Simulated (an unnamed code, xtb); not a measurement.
## H3IInSi2: which of two structures lies lower

We compare a, a doublet given by its coordinates, with b, a doublet given by its coordinates. Both are isolated molecules in the gas phase, relaxed with B3LYP-D3(BJ)/def2-SVP.

a (Å):

```yaml
atoms:
  - { symbol: I, position_ang: [2.3153, -0.0421, -0.8098] }
  - { symbol: In, position_ang: [1.7892, 3.0052, 0.5023] }
  - { symbol: Si, position_ang: [-1.3211, -0.2505, 0.0690] }
  - { symbol: Si, position_ang: [0.0696, 1.3465, -1.0218] }
  - { symbol: H, position_ang: [-0.8464, -0.5552, 1.4553] }
  - { symbol: H, position_ang: [-2.7116, 0.2973, 0.1691] }
  - { symbol: H, position_ang: [-1.3795, -1.5347, -0.6933] }
```

Close contacts (Å): I1–In2 3.36, I1–Si4 2.65, In2–Si4 2.83, Si3–Si4 2.38, Si3–H5 1.50, Si3–H6 1.50, Si3–H7 1.49.

b (Å):

```xyz
7

I    -1.6442    1.1232   -1.8953
In   -0.7190    3.8028   -0.2193
Si   -0.7274    1.0538    0.6187
Si    1.0196   -0.4807    0.4924
H    -1.8543    0.2925    1.2624
H     0.7421   -1.8655   -0.0032
H     2.2334    0.0554   -0.1994
```

Close contacts (Å): I1–In2 3.29, I1–Si3 2.68, In2–Si3 2.87, Si3–Si4 2.33, Si3–H5 1.50, Si4–H6 1.50, Si4–H7 1.50.

Task: Which of the two would you expect CCSD(T)/def2-SVP + ΔMP2/def2-TZVPP electronic energies to favour?

Result: Structure a; the calculation gives E(b) − E(a) = +46.6 kJ/mol.

Level by level:

| level | geometry | E(b) − E(a) (kJ/mol) | departure from the last row (kJ/mol) | job, with rough time for the two |
| --- | --- | --- | --- | --- |
| B3LYP-D3(BJ)/def2-SVP | B3LYP-D3(BJ)/def2-SVP | +47.4 | +0.8 | optimisation, 14 min |
| HF/def2-SVP | B3LYP-D3(BJ)/def2-SVP | +42.1 | −4.5 | part of the CCSD(T) run |
| MP2/def2-SVP | B3LYP-D3(BJ)/def2-SVP | +40.8 | −5.8 | part of the CCSD(T) run |
| CCSD(T)/def2-SVP | B3LYP-D3(BJ)/def2-SVP | +45.8 | −0.8 | single point |
| CCSD(T)/def2-SVP + ΔMP2/def2-TZVPP | B3LYP-D3(BJ)/def2-SVP | +46.6 |  | single point, 6 min |

The levels shown agree on the order. The largest departure from CCSD(T)/def2-SVP + ΔMP2/def2-TZVPP is that of MP2/def2-SVP, 5.8 kJ/mol. Levels run at GFN2-xTB geometries aren't shown. The last row adds to CCSD(T) the change of the MP2 difference between the two basis sets, here +0.8 kJ/mol.

With harmonic frequencies from B3LYP-D3(BJ)/def2-SVP (ideal gas, rigid rotor, one conformer each, 298.15 K, 1 atm): on the last row, ΔE + ΔZPE = +42.4 kJ/mol. A mode under 50 cm⁻¹ makes harmonic enthalpies and free energies unreliable, so none is given.

Open shells are spin-unrestricted. The correlated steps freeze 18 core orbitals; the filled d shell of I and In is correlated, in a basis made for valence electrons. Atoms past krypton carry core potentials in the def2 sets and no spin–orbit term is included. Programs: unnamed code; the last row on 2 threads of AMD EPYC (Zen 3) on a shared host.

Cost: 14 timed runs behind this (inputs of 7 atoms) took 1.1 s to 9.6 min of wall time each (median 71 s), on 2 threads of AMD EPYC (Zen 3). The machines were shared, and the unnamed code was a development build.
